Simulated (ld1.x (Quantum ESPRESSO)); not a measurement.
# Configuration tests for Pa (Z = 91) (TM)

| Quantity | Value |
| --- | --- |
| Element | Pa (Z = 91) |
| Generator | ld1.x (Quantum ESPRESSO) 7.5 |
| Type | norm-conserving Troullier–Martins (Kleinman–Bylander form) |
| Functional | PBEsol |
| Relativity | fully relativistic |
| Frozen core | [Xe] 4f14 5d10 6s2 |
| Valence charge | 11 |
| Reference configuration | 5f2 6p6 6d1 7s1 7p0 (charge +1) |
| Partial waves | 7s (bound): rc 3.50 bohr; 6d (bound): rc 3.05 bohr; 5f (bound): rc 1.80 bohr; 6p (bound): rc 2.94 bohr |
| Local potential | the p channel |
| Core correction | Bessel-smoothed model core inside 1.05 bohr |

Open shells are filled in proportion to 2j + 1 (rel_dist='average').

Energies are relative to the spin-unpolarised reference configuration 5f2 6p6 6d1 7s1 7p0; without spin polarisation the order of configurations can differ from experiment. Not all tests gave a result: 4 of 7 tests not solved or not reliable. Left out of the table: 5f2 6p6 6d1 7s2 7p0 (solver errors, printed error -653 eV); 5f2 6p5 6d1 7s2 7p0 (solver errors, printed error -661 eV); 5f2 6p6 6d1 7s0 7p2 (solver errors, printed error -647 eV); 5f2 6p6 6d0 7s2 7p1 (solver errors, printed error -1.9 eV). The p channel is local and has no spin–orbit splitting in the pseudo-atom.

| valence configuration | charge | ΔE all-electron (eV) | error AE − PS (meV) |
| --- | --- | --- | --- |
| 5f2 6p6 6d1 7s0 7p0 | +2 | 11.813 | -5.8 |
| 5f2 6p6 6d0 7s0 7p0 | +3 | 29.632 | -8.3 |
| 5f2 6p6 6d0 7s2 7p0 | +1 | -1.219 | -19 |

Levels in the configuration 5f2 6p6 6d0 7s0 7p0:

```csv
level,all-electron (eV),pseudo (eV)
5f j=5/2,-24.544,-24.359
5f j=7/2,-23.790,-23.616
6p j=1/2,-50.555,-44.521
6p j=3/2,-42.071,-44.521
```

These tests converged, but a pseudo level misses the all-electron one widely, so the file describes the atom poorly there or has found another state: 5f2 6p6 6d1 7s0 7p0: 6p by 5.9 eV; 5f2 6p6 6d0 7s0 7p0: 6p by 6.0 eV; 5f2 6p6 6d0 7s2 7p0: 6p by 5.7 eV.

A Bessel basis up to 400 Ry misses an occupied level by 0.56 Ry, so cutoffs and ghosts were not judged. The potential misses its own reference levels by up to 5.8 eV, so it is not fit for use.

The calculation behind this took 6.5 s on one thread (processor not recorded).
